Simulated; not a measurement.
Species: At20+. Configuration: [Kr] 4d10 4f14 5s2 5p3 (the NIST ground configuration). Method: scalar-relativistic Kohn-Sham, PBE, spin-polarised, spherical densities, finite nucleus; open shells are filled with parallel spins first (spin-orbit coupling, left out, can overturn this in heavy ions); Fermi nuclear charge, rms radius 5.5391 fm; computed with a radial shooting solver on a logarithmic mesh with Libxc functionals.

Radial electron density D(r) = 4 pi r^2 rho(r):

r (bohr)  D(r) (e/bohr)  spin D(r)
0.002541          48.93   0.000530
0.002888          56.34   0.000987
0.003309          64.85    0.00176
0.003791          73.87    0.00298
0.004309          82.61    0.00474
0.004936          91.81    0.00757
0.00561           100.0     0.0116
0.006428          107.8     0.0178
0.007306          113.7     0.0263
0.00837           118.0     0.0393
0.009513          119.9     0.0564
0.0109            119.4     0.0813
0.01239           117.0      0.113
0.01419           113.0      0.156
0.01613           109.0      0.206
0.01848           106.2      0.270
0.02117           106.6      0.339
0.02406           111.1      0.404
0.02757           120.7      0.459
0.03133           133.0      0.484
0.0359            147.1      0.467
0.0408            157.8      0.398
0.04674           162.7      0.274
0.05312           159.4      0.134
0.06086           148.8     0.0154
0.06917           136.6   -0.00303
0.07925           127.8      0.131
0.0908            128.5      0.415
0.1032            137.5      0.723
0.1182            149.3      0.914
0.1344            153.4      0.818
0.154             143.9      0.432
0.175             123.9     0.0382
0.2005            101.4    -0.0206
0.2278            89.67      0.465
0.261             91.27       1.31
0.2967            99.60       1.82
0.3399            103.7       1.53
0.3863            95.96      0.626
0.4426            76.97    -0.0634
0.5071            54.77      0.529
0.5763            37.44       2.35
0.6603            24.94       4.59
0.7504            17.19       5.71
0.8597            11.00       5.22
0.9771            6.343       3.66
1.119             2.872       1.88
1.272             1.073      0.766
1.458            0.2802      0.215
1.657           0.05755     0.0467
1.898          0.007285    0.00621
2.157         0.0006929   0.000613

D(r) has 4 maxima, at r = 0.00990, 0.0471, 0.132, 0.334 bohr, and minima at 0.0195, 0.0838, 0.239 bohr, inside which lie 1.86, 10.90, 30.24 electrons.

The calculation behind this took 0.33 s of wall time on one thread (processor not recorded).
